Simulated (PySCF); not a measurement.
**Telling isomers of C3H10O2Si3 apart by NMR**

No solvent model, fast rotation and ring inversion assumed for equivalent nuclei, non-relativistic Hamiltonian, a single conformation. GIAO PBE0/pcSseg-1 shieldings; coordinates at the GFN2-xTB level; PySCF 2.14.

Referencing at the same level of theory: $^{1}$H (31.72 ppm), $^{13}$C (186.93 ppm) against TMS. Where no couplings were computed, multiplicities follow the n + 1 count of equivalent neighbours, and m marks all less simple cases (inequivalent or close neighbours, rings, F or P nearby). Shifts are as computed. Against solution values, carbons near 30 ppm lie about +3 ppm off and those near 130 ppm about +5 ppm. Of 1309 compounds with measured shifts, 239 miss one by over three times the rms of a fit or turn the order of signals round; such compounds aren't used in these exercises. OH and NH positions are gas-phase values without hydrogen bonding to other molecules.

(1) Tabulate the signals of `O=C[SiH2]C([SiH3])([SiH3])C=O`, `C#CC[SiH2]O[SiH2]O[SiH3]`, `O=C[SiH2]O/C([SiH3])=C\[SiH3]`, `[SiH3]O[C@@]1([SiH3])C=CO[SiH2]1`, `COC1=CO[SiH2][SiH2][SiH2]1`, `C=C1C[SiH2]O[SiH2][Si@H]1O` and their relative energies.

(2) What is the quickest way to tell C#CC[SiH2]O[SiH2]O[SiH3] from COC1=CO[SiH2][SiH2][SiH2]1?

(3) What is the quickest way to tell COC1=CO[SiH2][SiH2][SiH2]1 from C=C1C[SiH2]O[SiH2][Si@H]1O?

(4) What is the quickest way to tell O=C[SiH2]C([SiH3])([SiH3])C=O from C=C1C[SiH2]O[SiH2][Si@H]1O?

## Answers

(1) 
| SMILES | carbon types | δC | δH | E rel. (kcal/mol) |
| --- | --- | --- | --- | --- |
| O=C[SiH2]C([SiH3])([SiH3])C=O | 1×C 2×CH | 242.7, 206.8, 28.2 | 12.27 (t, 1H), 9.62 (s, 1H), 4.34 (d, 2H), 4.15 (s, 6H) | 90.4 |
| C#CC[SiH2]O[SiH2]O[SiH3] | 1×C 1×CH 1×CH2 | 81.4, 74.0, 7.7 | 5.26 (s, 3H), 5.21 (t, 2H), 4.86 (s, 2H), 2.28 (m, 2H), 1.24 (t, 1H) | 12.6 |
| O=C[SiH2]O/C([SiH3])=C\[SiH3] | 1×C 2×CH | 249.0, 172.2, 127.7 | 12.43 (t, 1H), 5.95 (q, 1H), 4.91 (d, 2H), 4.35 (s, 3H), 4.32 (d, 3H) | 87.6 |
| [SiH3]O[C@@]1([SiH3])C=CO[SiH2]1 | 1×C 2×CH | 156.3, 114.5, 69.6 | 6.57 (d, 1H), 5.83 (d, 1H), 5.53 (m, 1H), 4.95 (m, 1H), 4.89 (s, 3H), 4.04 (s, 3H) | 61.1 |
| COC1=CO[SiH2][SiH2][SiH2]1 | 1×C 1×CH 1×CH3 | 148.4, 141.1, 56.3 | 6.70 (s, 1H), 5.43 (m, 2H), 4.35 (m, 2H), 3.60 (s, 3H), 3.48 (m, 2H) | 73.3 |
| C=C1C[SiH2]O[SiH2][Si@H]1O | 1×C 2×CH2 | 156.2, 133.0, 30.4 | 6.04 (br s, 1H), 5.78 (br s, 1H), 5.71 (m, 1H), 5.51 (m, 1H), 5.45 (m, 1H), 5.25 (m, 1H), 4.91 (m, 1H), 2.57 (m, 1H), 1.70 (m, 1H), 1.08 (br s, 1H) | 0.0 |

Energies are electronic energies at PBE0/pcSseg-1 on these geometries, without zero-point or thermal terms, each for the one conformer computed, which needn't be the lowest.

(2) Both give the same number of carbon signals, but DEPT or the intensities differ. The first has an alkyne carbon (C) at 81.4 ppm, the second an alkene carbon bearing oxygen (C) at 148.4 ppm. In the proton spectra the most deshielded non-exchanging signals are 5.26 (s, 3H) and 6.70 (s, 1H).

(3) Both give the same number of carbon signals, but DEPT or the intensities differ. The first has an alkene carbon bearing oxygen (CH) at 141.1 ppm, the second a terminal =CH2 carbon at 133.0 ppm. Their most deshielded carbons lie at 148.4 and 156.2 ppm. In the proton spectra the most deshielded non-exchanging signals are 6.70 (s, 1H) and 6.04 (br s, 1H).

(4) Both give the same number of carbon signals, but DEPT or the intensities differ. The first has a carbonyl carbon (CH) at 242.7 ppm, the second a fully substituted alkene carbon (C) at 156.2 ppm. In the proton spectra the most deshielded non-exchanging signals are 12.27 (t, 1H) and 6.04 (br s, 1H).

Run times: 6 timed runs behind this (PBE0/pcSseg-1 NMR shielding; inputs of 18 atoms) needed 73 to 87 s of wall time each (median 74 s), on one thread of Arm Neoverse N1. The hosts were shared with other jobs, which can slow a run.
